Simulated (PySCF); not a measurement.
Isomers of C6H10O2SSi, mass 174.017 u with the commonest isotopes. Computed with PBE0/pcSseg-1 in PySCF (dipole) on a GFN2-xTB geometry, gas phase. One conformer each, none proved a minimum here; rigid rotors.

Task: Order these by dipole moment, largest first.
A. `[CH3:1][S:2]/[CH:3]=[CH:4]\[C@H:5]1[O:6][CH2:7][SiH2:8][C:9]1=[O:10]` with C1–S2–C3–C4 -167°, C3–C4–C5–O6 137°, C4–C5–O6–C7 75°, C5–O6–C7–Si8 40°, O6–C7–Si8–C9 -20°, C7–Si8–C9–O10 -178°
B. `[CH3:1][O:2][SiH:3]([O:4][CH3:5])[c:6]1[cH:7][cH:8][cH:9][s:10]1` with C1–O2–Si3–O4 47°, O2–Si3–O4–C5 177°, O2–Si3–C6–C7 -5°
C. `[O:1]=[CH:2][O:3][C@@H:4]1[CH2:5][C@@:6]12[CH2:7][C@@H:8]2[S:9][SiH3:10]` with O1–C2–O3–C4 -1°, C2–O3–C4–C5 142°, C7–C8–S9–Si10 -160°
D. `[CH3:1][O:2][c:3]1[cH:4][s:5][c:6]([CH2:7][O:8][SiH3:9])[cH:10]1` with C1–O2–C3–C4 2°, S5–C6–C7–O8 99°, C6–C7–O8–Si9 -54°
E. `[CH3:1][O:2][SiH2:3][c:4]1[cH:5][cH:6][c:7]([O:8][CH3:9])[s:10]1` with C1–O2–Si3–C4 68°, O2–Si3–C4–C5 6°, C6–C7–O8–C9 178°
F. `[CH3:1][C:2](=[S:3])[CH2:4][C@H:5]1[O:6][CH2:7][C:8](=[O:9])[SiH2:10]1` with C1–C2–C4–C5 -80°, C2–C4–C5–O6 68°, C4–C5–O6–C7 80°, C5–O6–C7–C8 40°, O6–C7–C8–O9 167°, C7–C8–Si10–C5 -7°

Result: A (2.85 D), D (2.36 D), C (1.94 D), B (1.78 D), E (1.64 D), F (0.99 D).

Task: Order these by out-of-plane moment Σ m c² = (Ia + Ib − Ic)/2, smallest first.
A. `[CH2:1]=[C:2]([SiH2:3][O:4][C:5]([CH3:6])=[S:7])[C:8]([CH3:9])=[O:10]` with C1–C2–Si3–O4 -141°, C2–Si3–O4–C5 32°, Si3–O4–C5–C6 -170°, C1–C2–C8–C9 26°
B. `[CH3:1][O:2][c:3]1[cH:4][s:5][c:6]([CH2:7][O:8][SiH3:9])[cH:10]1` with C1–O2–C3–C4 2°, S5–C6–C7–O8 99°, C6–C7–O8–Si9 -54°
C. `[CH3:1][S:2]/[CH:3]=[CH:4]\[C@H:5]1[O:6][CH2:7][SiH2:8][C:9]1=[O:10]` with C1–S2–C3–C4 -167°, C3–C4–C5–O6 137°, C4–C5–O6–C7 75°, C5–O6–C7–Si8 40°, O6–C7–Si8–C9 -20°, C7–Si8–C9–O10 -178°
D. `[O:1]=[CH:2][O:3][C@@H:4]1[CH2:5][C@@:6]12[CH2:7][C@@H:8]2[S:9][SiH3:10]` with O1–C2–O3–C4 -1°, C2–O3–C4–C5 142°, C7–C8–S9–Si10 -160°
E. `[CH3:1][O:2][SiH:3]([O:4][CH3:5])[c:6]1[cH:7][cH:8][cH:9][s:10]1` with C1–O2–Si3–O4 47°, O2–Si3–O4–C5 177°, O2–Si3–C6–C7 -5°
F. `[CH3:1][O:2][SiH2:3][c:4]1[cH:5][cH:6][c:7]([O:8][CH3:9])[s:10]1` with C1–O2–Si3–C4 68°, O2–Si3–C4–C5 6°, C6–C7–O8–C9 178°
G. `[CH3:1][C:2](=[S:3])[CH2:4][C@H:5]1[O:6][CH2:7][C:8](=[O:9])[SiH2:10]1` with C1–C2–C4–C5 -80°, C2–C4–C5–O6 68°, C4–C5–O6–C7 80°, C5–O6–C7–C8 40°, O6–C7–C8–O9 167°, C7–C8–Si10–C5 -7°

Result: F (17.22 u·Å²), E (40.27 u·Å²), G (44.12 u·Å²), C (53.27 u·Å²), B (97.45 u·Å²), D (125.55 u·Å²), A (144.47 u·Å²).

Task: Order these by rotational constant A, largest first.
A. `[CH3:1][O:2][SiH:3]([O:4][CH3:5])[c:6]1[cH:7][cH:8][cH:9][s:10]1` with C1–O2–Si3–O4 47°, O2–Si3–O4–C5 177°, O2–Si3–C6–C7 -5°
B. `[O:1]=[CH:2][O:3][C@@H:4]1[CH2:5][C@@:6]12[CH2:7][C@@H:8]2[S:9][SiH3:10]` with O1–C2–O3–C4 -1°, C2–O3–C4–C5 142°, C7–C8–S9–Si10 -160°
C. `[CH3:1][S:2]/[CH:3]=[CH:4]\[C@H:5]1[O:6][CH2:7][SiH2:8][C:9]1=[O:10]` with C1–S2–C3–C4 -167°, C3–C4–C5–O6 137°, C4–C5–O6–C7 75°, C5–O6–C7–Si8 40°, O6–C7–Si8–C9 -20°, C7–Si8–C9–O10 -178°
D. `[CH3:1][C:2](=[S:3])[CH2:4][C@H:5]1[O:6][CH2:7][C:8](=[O:9])[SiH2:10]1` with C1–C2–C4–C5 -80°, C2–C4–C5–O6 68°, C4–C5–O6–C7 80°, C5–O6–C7–C8 40°, O6–C7–C8–O9 167°, C7–C8–Si10–C5 -7°
E. `[CH3:1][O:2][SiH2:3][c:4]1[cH:5][cH:6][c:7]([O:8][CH3:9])[s:10]1` with C1–O2–Si3–C4 68°, O2–Si3–C4–C5 6°, C6–C7–O8–C9 178°
F. `[CH3:1][O:2][c:3]1[cH:4][s:5][c:6]([CH2:7][O:8][SiH3:9])[cH:10]1` with C1–O2–C3–C4 2°, S5–C6–C7–O8 99°, C6–C7–O8–Si9 -54°

Result: E (2918 MHz), C (2388 MHz), D (2229 MHz), F (2015 MHz), A (1497 MHz), B (1333 MHz).

```csv
SMILES,point group,Ia (u·Å²),Ib (u·Å²),Ic (u·Å²),κ,μa (D),μb (D),μc (D)
CO[SiH2]c1ccc(OC)s1,C1,173.22,1080.63,1219.41,-0.96,1.16,0.04,1.15
CO[SiH](OC)c1cccs1,C1,337.64,688.62,945.72,-0.59,1.00,0.17,1.46
O=CO[C@@H]1C[C@@]12C[C@@H]2S[SiH3],C1,379.20,697.24,825.34,-0.69,0.78,0.34,1.74
COc1csc(CO[SiH3])c1,C1,250.80,993.63,1049.52,-0.96,2.13,0.91,0.44
C=C([SiH2]OC(C)=S)C(C)=O,C1,376.62,613.60,701.27,-0.67,1.34,0.62,0.81
CS/C=C\[C@H]1OC[SiH2]C1=O,C1,211.65,1029.69,1134.80,-0.95,0.24,1.93,2.09
CC(=S)C[C@H]1OCC(=O)[SiH2]1,C1,226.75,988.54,1127.05,-0.93,0.84,0.37,0.37
```

Timing: 7 timed runs behind this (PBE0/pcSseg-1 NMR shielding; inputs of 20 atoms) needed 61 s to 2.3 min of wall time each (median 75 s), on one thread of Arm Neoverse N1 or Arm Neoverse V1. The hosts were shared with other jobs.
